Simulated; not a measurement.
A nudged elastic band was laid between two geometries of C3H9Al + ClH (15 atoms, charge 0, multiplicity 1).

These are results of RKS B3LYP-D4/6-31G* in the program, not measurements.

* movable images: 7
* climbing image: yes
* spring: 5.0 eV/Å²
* optimiser: quadratic models (default)
* start path: through a guess of the saddle point
* force threshold: 0.03 eV/Å
* iteration limit: 60
* end points: relaxed

Initial state:

```xyz
15
Properties=species:S:1:pos:R:3
Al -0.158 -0.208 -0.077
C 1.370 -0.735 1.070
C 0.019 -0.352 -2.036
C -1.932 0.063 0.739
H 1.709 2.187 0.869
Cl 0.704 2.517 0.128
H 1.337 -0.282 2.070
H 2.346 -0.500 0.624
H 1.368 -1.823 1.233
H -0.170 -1.383 -2.371
H -0.696 0.284 -2.572
H 1.024 -0.089 -2.390
H -2.549 0.771 0.170
H -1.874 0.430 1.771
H -2.497 -0.880 0.772
```

Final state:

```xyz
15
Properties=species:S:1:pos:R:3
Al -0.617 0.758 -0.524
C 1.719 -0.471 1.280
C 0.109 -0.207 -2.060
C -2.002 0.144 0.709
H 1.752 0.621 1.223
Cl 0.029 2.784 -0.280
H 2.456 -0.803 2.017
H 1.966 -0.906 0.307
H 0.729 -0.809 1.603
H 0.070 -1.295 -1.919
H -0.469 0.023 -2.966
H 1.148 0.077 -2.265
H -2.983 0.541 0.413
H -1.818 0.493 1.732
H -2.088 -0.950 0.730
```

Problem. What changes between the two ends?

Solution. Bonds broken: Al1–C2, H5–Cl6. Bonds formed: C2–H5. C3H9Al + ClH becomes C2H6AlCl + CH4.

Problem. Give the energies along the band, and the barrier.

Solution. The forces met the threshold. The highest image is number 2 of 0 to 8, 4.3 kcal/mol above the first end and 51.7 kcal/mol above the last; the last end lies 47.4 kcal/mol below the first. A vibrational analysis at the climbing image gives one clearly imaginary mode, 443i cm⁻¹: a first-order saddle point. The orbitals stay closed-shell, which can raise the energy where a bond breaks towards radicals; this wasn't checked here.

| image | path coordinate (Å) | energy (kcal/mol) | Al1–C2 (Å) | H5–Cl6 (Å) | C2–H5 (Å) |
| --- | --- | --- | --- | --- | --- |
| 0 | 0.00 | 0.0 | 1.98 | 1.29 | 2.95 |
| 1 | 0.67 | 1.5 | 1.99 | 1.30 | 2.29 |
| 2 | 1.33 | 4.3 | 2.05 | 1.41 | 1.72 |
| 3 | 1.93 | -18.8 | 2.26 | 1.89 | 1.21 |
| 4 | 2.53 | -41.1 | 2.63 | 2.32 | 1.10 |
| 5 | 3.13 | -46.3 | 2.97 | 2.69 | 1.10 |
| 6 | 3.73 | -47.2 | 3.19 | 3.03 | 1.10 |
| 7 | 4.33 | -47.3 | 3.19 | 3.10 | 1.10 |
| 8 | 4.93 | -47.4 | 3.20 | 3.15 | 1.09 |

Problem. What is the geometry of the highest image?

Solution. 
```xyz
15
Properties=species:S:1:pos:R:3
Al -0.185 0.045 -0.135
C 1.410 -0.471 1.050
C 0.080 -0.318 -2.043
C -1.908 0.111 0.796
H 1.234 1.208 0.698
Cl 0.786 2.444 0.194
H 1.465 -0.186 2.108
H 2.422 -0.463 0.628
H 1.114 -1.536 1.067
H -0.087 -1.379 -2.275
H -0.618 0.257 -2.663
H 1.096 -0.072 -2.376
H -2.628 0.747 0.265
H -1.817 0.500 1.817
H -2.362 -0.888 0.869
```

Problem. What are the harmonic wavenumbers there?

Solution. 443i, 69, 81, 90, 108, 128, 164, 166, 225, 400, 492, 505, 587, 620, 647, 700, 736, 760, 846, 865, 1282, 1284, 1308, 1482, 1486, 1487, 1492, 1492, 1501, 1704, 2979, 3026, 3028, 3074, 3092, 3093, 3110, 3110, 3124 cm⁻¹.

Time of the run: 6.3 min on 2 threads of Arm Neoverse V1, on a shared host, peak memory 0.25 GiB.
